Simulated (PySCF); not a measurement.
H2BrIn, singlet, geometry from GFN2-xTB (such geometries of metal compounds can be far from the true shape) (core potentials on In).

PySCF was given this input:
```python
from pyscf import gto, scf, solvent

mol = gto.M(
    atom='''
In   -0.51284494   -0.81904443    0.16059093
H     0.03682229   -1.92658753    1.34168865
H    -1.93351310   -1.10254259   -0.74776384
Br    0.77217408    1.23320877   -0.24179658
''',
    basis='def2-svp',
    ecp={'In': 'def2-svp'},
    verbose=4,
)

mf = scf.RHF(mol)
mf = mf.PCM()
mf.with_solvent.method = 'C-PCM'
mf.with_solvent.eps = 7.4257
mf.kernel()
```

**Question.** Estimate the Mulliken (on the basis functions themselves) charges in atom order that HF/def2-SVP, C-PCM(tetrahydrofuran) in PySCF returns for this input.

**Answer.** In1 0.87, H2 -0.20, H3 -0.20, Br4 -0.47

**Question.** What nuclear repulsion energy does HF/def2-SVP, C-PCM(tetrahydrofuran) give?

**Answer.** 181.8934 Eh

**Question.** What HOMO energy does HF/def2-SVP, C-PCM(tetrahydrofuran) give?

**Answer.** -10.62 eV
